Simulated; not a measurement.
Reactions of `N[Si]([SiH3])(Cl)O[SiH3]`.

Calculated with an electronic-structure code (gas phase, PBE0-D4/def2-TZVP geometries, no zero-point term in ΔE). CCSD(T)/CBS is the MP2 limit (def2-TZVPP, def2-QZVPP) plus CCSD(T) − MP2 in def2-TZVPP, frozen cores. This one scheme is used for every species. DFT in def2-TZVPP. Elements past krypton have def2 core potentials. For Br, Sc, Te outer-core shells are correlated without core-valence functions, which leaves a few kJ/mol of doubt a bond. Scalar relativity is left out up to krypton. One conformer a species, not always the lowest.

```json
{"reaction": "`N[Si]([SiH3])(Cl)O[SiH3]` + `O[SiH](O)Br` → `O[SiH](Br)O[SiH3]` + `N[SiH](Cl)O[SiH3]`", "ωB97X-V (eV)": "-1.12", "B2PLYP (eV)": "-1.20"}
{"reaction": "`N[Si]([SiH3])(Cl)O[SiH3]` + `[OH][Al]([SH])[SH]` → `[SiH3][O][Al]([SH])[SH]` + `N[SiH](Cl)O[SiH3]`", "ωB97X-V (eV)": "-1.19", "B2PLYP (eV)": "-1.28"}
{"reaction": "`N[Si]([SiH3])(Cl)O[SiH3]` + `BC=C` → `N[SiH]([SiH3])O[SiH3]` + `C=CBCl`", "ωB97X-V (eV)": "0.12", "B2PLYP (eV)": "0.09"}
{"reaction": "`N[Si]([SiH3])(Cl)O[SiH3]` + `CC[TeH]` → `CC[Te][SiH3]` + `N[SiH](Cl)O[SiH3]`", "ωB97X-V (eV)": "-0.63", "B2PLYP (eV)": "-0.69"}
{"reaction": "`N[Si]([SiH3])(Cl)O[SiH3]` + `COCN` → `CO[Si](N)([SiH3])Cl` + `NCO[SiH3]`", "ωB97X-V (eV)": "0.25", "B2PLYP (eV)": "0.25"}
{"reaction": "`N[Si]([SiH3])(Cl)O[SiH3]` + `CCC[SiH2]O` → `O[SiH2]CC[SiH3]` + `CO[Si](N)([SiH3])Cl`", "ωB97X-V (eV)": "1.61", "B2PLYP (eV)": "1.68"}
{"reaction": "`N[Si]([SiH3])(Cl)O[SiH3]` + `COC(C)C` → `CC(C)O[SiH3]` + `CO[Si](N)([SiH3])Cl`", "ωB97X-V (eV)": "0.24", "B2PLYP (eV)": "0.24"}
{"reaction": "`N[Si]([SiH3])(Cl)O[SiH3]` + `CC[SiH](Cl)OC` → `CC[SiH](Cl)O[SiH3]` + `CO[Si](N)([SiH3])Cl`", "ωB97X-V (eV)": "-0.03", "B2PLYP (eV)": "-0.02"}
{"reaction": "`N[Si]([SiH3])(Cl)O[SiH3]` + H–F → `N[Si](F)([SiH3])Cl` + silanol", "ωB97X-V (eV)": "-0.24", "B2PLYP (eV)": "-0.27"}
{"reaction": "`N[Si]([SiH3])(Cl)O[SiH3]` + `[OH][Sc]([F])[F]` → `[F][Sc]([F])[O][SiH3]` + `N[SiH](Cl)O[SiH3]`", "ωB97X-V (eV)": "-1.15", "B2PLYP (eV)": "-1.26"}
```

(1) Give the CCSD(T)/CBS values in the same order. (Best estimate.)

Largest T1 diagnostic: 0.017, for `[OH][Sc]([F])[F]`.

Answers

(1) The program gave: -1.16, -1.21, 0.14, -0.70, 0.27, 1.70, 0.26, -0.03, -0.16, -1.22 eV.

Wall-clock times of runs on species here (2 to 15 atoms): PBE0-D4/def2-TZVPP single point (25 runs), 0.15 to 38 s each on 2 to 4 threads, plus one NVIDIA H100 GPU for 7 of the runs; MP2/def2-QZVPP single point (23 runs), 3.6 to 42 s each on 2 to 4 threads, plus one NVIDIA H100 GPU for 7 of the runs; PBE0-D4/def2-TZVP relaxation (25 runs), 0.76 s to 4.5 min each on 2 to 4 threads, plus one NVIDIA H100 GPU for 7 of the runs; PBE0-D4/def2-TZVP vibrational analysis (19 runs), 1.2 s to 5.3 min each on 2 to 4 threads, plus one NVIDIA H100 GPU for 3 of the runs. They ran on various AMD EPYC and Arm Neoverse processors (where recorded). Some hosts and some GPUs were shared, so the times are rough. The program was a development build.
